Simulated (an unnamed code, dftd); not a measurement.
Species: HS2, charge 0, doublet. HS2 (SMILES S[S], doublet).
B3LYP-D3(BJ)/def2-TZVP minimum from the unnamed code:
```xyz
3

S     -0.9203     0.0126     0.4581
S      0.8239     0.0408    -0.4735
H      1.5432    -0.8556     0.2469
```
Charge 0, spin multiplicity 2.

Quantity: enthalpy of formation at 298 K (by atomisation, with harmonic B3LYP-D3(BJ) thermal terms and the atoms' measured values of the G2/97 table; no spin-orbit terms), in kJ/mol. UHF or UKS for unpaired electrons; spin-orbit terms are left out. Correlated methods leave the cores frozen. Rows without X2C or -DK are non-relativistic. CBS(X,Y): correlation extrapolated as X^-3, Hartree-Fock from the larger set (Q,5: extrapolated as (X+1)exp(-9√X)). A bracket is a step between two methods taken in the basis named. Functionals run without relativity, which enters their misses. Double hybrids freeze cores in their MP2 part. 'core' is core correlation in cc-pwCVTZ (1s frozen past Ne), 'X2C' scalar relativity in cc-pVTZ-DK, both at CCSD(T). Where a partner has so few electrons that a lower coupled-cluster level is exact, that level stands in.

```
level                                                                                                                          program  enthalpy of formation at 298 K (kJ/mol)  difference against the last row
----------------------------------------------------------------------------------------------------------------------  --------------  ---------------------------------------  -------------------------------
HF/CBS(cc-pV(Q+d)Z,cc-pV(5+d)Z)                                                                                                unnamed                                    378.2                            281.4
PBE-D3(BJ)/def2-TZVPD                                                                                                  unnamed + dftd3                                     56.1                            -40.7
r2SCAN-D3(BJ)/def2-TZVPD                                                                                               unnamed + dftd3                                     77.9                            -18.9
B3LYP/def2-TZVPD                                                                                                               unnamed                                    104.1                              7.3
PBE0-D4/def2-TZVPD                                                                                                     unnamed + dftd4                                     88.3                             -8.5
B2PLYP-D3(BJ)/def2-TZVPD                                                                                               unnamed + dftd3                                    111.4                             14.6
B2GP-PLYP-D3(BJ)/def2-TZVPD                                                                                            unnamed + dftd3                                    118.4                             21.6
B2GP-PLYP/def2-TZVPD                                                                                                           unnamed                                    123.9                             27.1
MP2/cc-pV(T+d)Z                                                                                                                unnamed                                    136.0                             39.2
CCSD/cc-pV(T+d)Z                                                                                                               unnamed                                    163.4                             66.6
CCSD(T)/cc-pV(Q+d)Z                                                                                                            unnamed                                    116.5                             19.7
CCSDT(Q)/cc-pV(D+d)Z                                                                                                           unnamed                                    198.2                            101.4
CCSDT(Q)/cc-pV(T+d)Z                                                                                                           unnamed                                    139.1                             42.3
CCSD(T)/CBS(cc-pV(Q+d)Z,cc-pV(5+d)Z) + [CCSDT(Q) - CCSD(T)]/cc-pV(T+d)Z + core + X2C                                           unnamed                                     96.6                             -0.2
CCSD(T)/CBS(cc-pV(Q+d)Z,cc-pV(5+d)Z) + [CCSDT(Q) - CCSD(T)]/cc-pV(T+d)Z + [CCSDTQ - CCSDT(Q)]/cc-pV(D+d)Z + core + X2C         unnamed                                     96.8                              0.0
```
